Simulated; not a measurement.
Relaxation of [TiCl3(OSiH3)]+ (multiplicity 2). Method: PBE0/def2-TZVP, unrestricted as run.

Input:
```yaml
crystal:
  periodic: [false, false, false]
  atoms:
    - { symbol: Ti, position_ang: [-0.9041, 0.9184, 0.7271] }
    - { symbol: Cl, position_ang: [-0.7349, 3.1002, 0.8634] }
    - { symbol: Cl, position_ang: [-0.4846, 0.1857, 2.655] }
    - { symbol: Cl, position_ang: [-2.9996, 0.4274, 0.4098] }
    - { symbol: O, position_ang: [0.1041, 0.1866, -0.4839] }
    - { symbol: Si, position_ang: [1.0533, -0.9343, -0.949] }
    - { symbol: H, position_ang: [2.186, -1.0321, 0.006] }
    - { symbol: H, position_ang: [1.4946, -0.6409, -2.2754] }
    - { symbol: H, position_ang: [0.2852, -2.2111, -0.9531] }
basis:
  gaussian: { orbitals: def2-TZVP }
hamiltonian:
  xc: pbe0
total_charge: 1
magnetization:
  spin_polarized: true
  initial_magnetization: 1
relax:
  f_tol: 0.004
  max_steps: 150
  escape_saddle: false
```

Output:

```
[...]
integrals: 0.28 GiB planned
1821 factors; their error is unknown
mean field: 3.26 GiB planned
mean field -70633.09857430 eV, -2595.7184957716 hartree, gradient 1.9e-5 eV, S^2 0.763962; 0 other end points of the search recorded, 0 dependent functions left out
the calculation of the forces begins
reference -70633.09861875 eV, -2595.7184974051 hartree; 49, 48 occupied and 193, 194 virtual orbitals, 1821 factors
relax step  16: F+E_penalty+E_count = -70633.09857430 eV  Δ(F+E_penalty+E_count) = -5.628e-4 eV  max|allowed force component| = 4.628e-2 eV/Å  Δτ_max = 0.0250 Å  (51 SCF iters, accepted)
these checks for a lower state are left out or cut short: starts, cluster_reference, orbital_swaps, neighbouring_geometries, increment
integrals: 0.28 GiB planned
1821 factors; their error is unknown
mean field: 3.25 GiB planned
mean field evaluation 256: about -70633.0991 eV, gradient 1.2e-1 eV
mean field -70633.09906855 eV, -2595.7185139351 hartree, gradient 2.6e-5 eV, S^2 0.764123; 0 other end points of the search recorded, 0 dependent functions left out
the calculation of the forces begins
reference -70633.09911302 eV, -2595.7185155692 hartree; 49, 48 occupied and 193, 194 virtual orbitals, 1821 factors
relax step  17: F+E_penalty+E_count = -70633.09906855 eV  Δ(F+E_penalty+E_count) = -4.943e-4 eV  max|allowed force component| = 2.280e-2 eV/Å  Δτ_max = 0.0249 Å  (51 SCF iters, accepted)
these checks for a lower state are left out or cut short: starts, cluster_reference, orbital_swaps, neighbouring_geometries, increment
integrals: 0.28 GiB planned
1821 factors; their error is unknown
mean field: 3.26 GiB planned
mean field -70633.09961238 eV, -2595.7185339204 hartree, gradient 2.2e-5 eV, S^2 0.764355; 0 other end points of the search recorded, 0 dependent functions left out
the calculation of the forces begins
reference -70633.09965686 eV, -2595.7185355551 hartree; 49, 48 occupied and 193, 194 virtual orbitals, 1821 factors
relax step  18: F+E_penalty+E_count = -70633.09961238 eV  Δ(F+E_penalty+E_count) = -5.438e-4 eV  max|allowed force component| = 2.081e-2 eV/Å  Δτ_max = 0.0526 Å  (51 SCF iters, accepted)
these checks for a lower state are left out or cut short: starts, cluster_reference, orbital_swaps, neighbouring_geometries, increment
integrals: 0.28 GiB planned
1821 factors; their error is unknown
mean field: 3.25 GiB planned
mean field -70633.09982490 eV, -2595.7185417305 hartree, gradient 2.2e-5 eV, S^2 0.764604; 0 other end points of the search recorded, 0 dependent functions left out
the calculation of the forces begins
reference -70633.09986940 eV, -2595.7185433659 hartree; 49, 48 occupied and 193, 194 virtual orbitals, 1821 factors
relax step  19: F+E_penalty+E_count = -70633.09982490 eV  Δ(F+E_penalty+E_count) = -2.125e-4 eV  max|allowed force component| = 4.131e-2 eV/Å  Δτ_max = 0.0733 Å  (51 SCF iters, accepted)
these checks for a lower state are left out or cut short: starts, cluster_reference, orbital_swaps, neighbouring_geometries, increment
integrals: 0.28 GiB planned
1821 factors; their error is unknown
mean field: 3.25 GiB planned
mean field -70633.09999793 eV, -2595.7185480892 hartree, gradient 2.6e-5 eV, S^2 0.764502; 0 other end points of the search recorded, 0 dependent functions left out
the calculation of the forces begins
reference -70633.10004242 eV, -2595.7185497243 hartree; 49, 48 occupied and 193, 194 virtual orbitals, 1821 factors
relax step  20: F+E_penalty+E_count = -70633.09999793 eV  Δ(F+E_penalty+E_count) = -1.730e-4 eV  max|allowed force component| = 2.151e-2 eV/Å  Δτ_max = 0.0128 Å  (50 SCF iters, accepted)
these checks for a lower state are left out or cut short: starts, cluster_reference, orbital_swaps, neighbouring_geometries, increment
integrals: 0.28 GiB planned
1821 factors; their error is unknown
mean field: 3.25 GiB planned
mean field evaluation 288: about -70633.1001 eV, gradient 2.2e-5 eV
mean field -70633.10010624 eV, -2595.7185520694 hartree, gradient 2.2e-5 eV, S^2 0.764439; 0 other end points of the search recorded, 0 dependent functions left out
the calculation of the forces begins
reference -70633.10015072 eV, -2595.7185537042 hartree; 49, 48 occupied and 193, 194 virtual orbitals, 1821 factors
relax step  21: F+E_penalty+E_count = -70633.10010624 eV  Δ(F+E_penalty+E_count) = -1.083e-4 eV  max|allowed force component| = 1.245e-2 eV/Å  Δτ_max = 0.0114 Å  (50 SCF iters, accepted)
these checks for a lower state are left out or cut short: starts, cluster_reference, orbital_swaps, neighbouring_geometries, increment
integrals: 0.28 GiB planned
1821 factors; their error is unknown
mean field: 3.25 GiB planned
mean field -70633.10012654 eV, -2595.7185528156 hartree, gradient 1.8e-5 eV, S^2 0.764418; 0 other end points of the search recorded, 0 dependent functions left out
the calculation of the forces begins
reference -70633.10017103 eV, -2595.7185544505 hartree; 49, 48 occupied and 193, 194 virtual orbitals, 1821 factors
relax step  22: F+E_penalty+E_count = -70633.10012654 eV  Δ(F+E_penalty+E_count) = -2.030e-5 eV  max|allowed force component| = 1.293e-2 eV/Å  Δτ_max = 0.0263 Å  (51 SCF iters, accepted)
these checks for a lower state are left out or cut short: starts, cluster_reference, orbital_swaps, neighbouring_geometries, increment
integrals: 0.28 GiB planned
1821 factors; their error is unknown
mean field: 3.25 GiB planned
mean field -70633.10020043 eV, -2595.7185555308 hartree, gradient 1.3e-5 eV, S^2 0.764424; 0 other end points of the search recorded, 0 dependent functions left out
the calculation of the forces begins
reference -70633.10024492 eV, -2595.7185571658 hartree; 49, 48 occupied and 193, 194 virtual orbitals, 1821 factors
relax step  23: F+E_penalty+E_count = -70633.10020043 eV  Δ(F+E_penalty+E_count) = -7.388e-5 eV  max|allowed force component| = 6.977e-3 eV/Å  Δτ_max = 0.0090 Å  (44 SCF iters, accepted)
these checks for a lower state are left out or cut short: starts, cluster_reference, orbital_swaps, neighbouring_geometries, increment
integrals: 0.28 GiB planned
1821 factors; their error is unknown
mean field: 3.25 GiB planned
mean field -70633.10021348 eV, -2595.7185560106 hartree, gradient 1.2e-5 eV, S^2 0.764431; 0 other end points of the search recorded, 0 dependent functions left out
the calculation of the forces begins
reference -70633.10025798 eV, -2595.7185576458 hartree; 49, 48 occupied and 193, 194 virtual orbitals, 1821 factors
relax step  24: F+E_penalty+E_count = -70633.10021348 eV  Δ(F+E_penalty+E_count) = -1.306e-5 eV  max|allowed force component| = 5.105e-3 eV/Å  Δτ_max = 0.0045 Å  (44 SCF iters, accepted)
these checks for a lower state are left out or cut short: starts, cluster_reference, orbital_swaps, neighbouring_geometries, increment
integrals: 0.28 GiB planned
1821 factors; their error is unknown
mean field: 3.26 GiB planned
mean field -70633.10021950 eV, -2595.7185562318 hartree, gradient 1.5e-5 eV, S^2 0.764427; 0 other end points of the search recorded, 0 dependent functions left out
the calculation of the forces begins
reference -70633.10026400 eV, -2595.7185578671 hartree; 49, 48 occupied and 193, 194 virtual orbitals, 1821 factors
relax step  25: F+E_penalty+E_count = -70633.10021950 eV  Δ(F+E_penalty+E_count) = -6.020e-6 eV  max|allowed force component| = 2.828e-3 eV/Å  Δτ_max = 0.0039 Å  (42 SCF iters, accepted)
integrals: 0.28 GiB planned
1821 factors; their error is unknown
mean field: 3.26 GiB planned
mean field evaluation 320: about -70620.7981 eV, gradient 5.6e1 eV
mean field evaluation 352: about -70632.1624 eV, gradient 8.6e0 eV
mean field -70633.10021950 eV, -2595.7185562318 hartree, gradient 1.5e-5 eV, S^2 0.764427; 6 other end points of the search recorded, 0 dependent functions left out
the calculation of the forces begins
reference -70633.10026400 eV, -2595.7185578671 hartree; 49, 48 occupied and 193, 194 virtual orbitals, 1821 factors
Total energy: -70633.10026400 eV, -2595.7185578671 hartree
Atom 0 at    -1.089243     0.899775     0.937815 Å, force    -0.001959    -0.001119     0.002087 eV/Å
Atom 1 at    -0.400170     2.927326     0.736768 Å, force     0.000399     0.000790     0.000050 eV/Å
Atom 2 at    -0.978969     0.196085     2.949988 Å, force     0.000766     0.000116     0.000117 eV/Å
Atom 3 at    -3.038504     0.616418     0.115250 Å, force     0.000516     0.000277    -0.000417 eV/Å
Atom 4 at     0.180435    -0.002653    -0.118952 Å, force    -0.002748     0.002151    -0.000972 eV/Å
Atom 5 at     1.223805    -0.866489    -1.030339 Å, force     0.002828     0.000465    -0.002822 eV/Å
Atom 6 at     2.576546    -0.942030    -0.442156 Å, force     0.001458    -0.000514     0.001346 eV/Å
Atom 7 at     1.054337    -0.633216    -2.479049 Å, force    -0.000357    -0.000501     0.000080 eV/Å
Atom 8 at     0.471762    -2.195316    -0.669426 Å, force    -0.000903    -0.001664     0.000531 eV/Å
Dipole moment:     0.970618    -0.809376    -0.835444 e Å
```

Vibrations at the relaxed geometry, end of the output:

```
Atom 0 at    -1.089243     0.899775     0.937815 Å, force    -0.001926    -0.001143     0.001907 eV/Å
Atom 1 at    -0.400170     2.927326     0.736768 Å, force     0.000359     0.000800     0.000122 eV/Å
Atom 2 at    -0.978969     0.196085     2.949988 Å, force     0.000739     0.000154     0.000196 eV/Å
Atom 3 at    -3.038504     0.616418     0.115250 Å, force     0.000508     0.000304    -0.000360 eV/Å
Atom 4 at     0.180435    -0.002653    -0.118952 Å, force    -0.002671     0.002087    -0.001015 eV/Å
Atom 5 at     1.223805    -0.866489    -1.030339 Å, force     0.002754     0.000461    -0.002785 eV/Å
Atom 6 at     2.576546    -0.942030    -0.442156 Å, force     0.001464    -0.000508     0.001342 eV/Å
Atom 7 at     1.054337    -0.633216    -2.479049 Å, force    -0.000341    -0.000493     0.000070 eV/Å
Atom 8 at     0.471762    -2.195315    -0.669426 Å, force    -0.000886    -0.001662     0.000524 eV/Å
Dipole moment:     0.970617    -0.809375    -0.835443 e Å
Vibrations: 36.79 47.98 57.32 103.26 116.91 123.99 170.39 190.90 324.11 358.30 442.85 514.19 529.52 546.31 622.71 654.06 921.39 932.21 1702.32 2247.90 2265.49 cm⁻¹, zero-point energy 0.800250 eV
```

Outcome: it keeps its bonding, and the centre is tetrahedral; minimum. The Ti1···Si6 contact across the oxygen falls inside the distance limit in the rough starting geometry and outside it once Ti–O–Si has straightened and lengthened, but it is not a real bond. No other multiplicity that converged ends lower. <S²> = 0.76. Bonds are judged by distance (1.2 times the sum of covalent radii, 1.32 for bridging hydrogen, 1.5 where pieces are held stiffly; atoms across a flat four-ring of two O, N, S or halogen bridges, and doubly bridged s-block atoms, are not joined). Atom labels in these lines count from 1, the log counts from 0.
